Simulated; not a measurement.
(HMg-mu-OMe)2 (C2H8Mg2O2), relaxed as a singlet with RKS r2SCAN-D4/def2-SVP, starting from the GFN2-xTB geometry. Force threshold 0.02 eV/Å.

Another isomer (singlet) lies 1.75 eV lower at PBE0-D4/def2-TZVP; other spin states weren't run for this one.

Start:

Cartesian coordinates in Å:
```
C 0.513 -1.389 -2.260
C -0.484 1.379 2.274
Mg 0.494 1.112 -0.578
Mg -0.450 -1.112 0.588
O 0.300 -0.681 -1.071
O -0.181 0.662 1.109
H 0.905 2.411 -1.298
H -1.111 -2.356 1.215
H 0.444 -0.720 -3.129
H -0.236 -2.184 -2.379
H 1.509 -1.854 -2.263
H 0.423 1.559 2.868
H -1.197 0.823 2.897
H -0.930 2.353 2.028
```

| step | energy (eV) | largest force component (eV/Å) | SCF passes |
| --- | --- | --- | --- |
| 1 | -17176.7758 | 2.076 | 16 |
| 2 | -17177.2351 | 0.592 | 18 |
| 3 | -17177.3339 | 0.354 | 19 |
| 4 | -17177.3437 | 0.073 | 20 |
| 5 | -17177.3445 | 0.013 | 20 |

Force components are those of the run's own axes.

End:

```xyz
14

C     0.5085   -1.3933   -2.2713
C    -0.4902    1.3879    2.2784
Mg    0.5025    1.2137   -0.6344
Mg   -0.5155   -1.2074    0.6277
O     0.2418   -0.6685   -1.0911
O    -0.2351    0.6696    1.0918
H     1.0718    2.6365   -1.3908
H    -1.1428   -2.6165    1.3635
H     0.4561   -0.7428   -3.1633
H    -0.2214   -2.2108   -2.4154
H     1.5170   -1.8467   -2.2483
H     0.4358    1.5479    2.8614
H    -1.2033    0.8490    2.9286
H    -0.9252    2.3811    2.0631
```

By distances, no bond broke or formed. The bond that changes most is Mg4–H8, from 1.54 to 1.71 Å (atoms count from 1).

No frequencies were taken in this run, so the end may be a saddle point.

Run time 6 s (4 threads of Intel Xeon 6975P-C on a shared host).
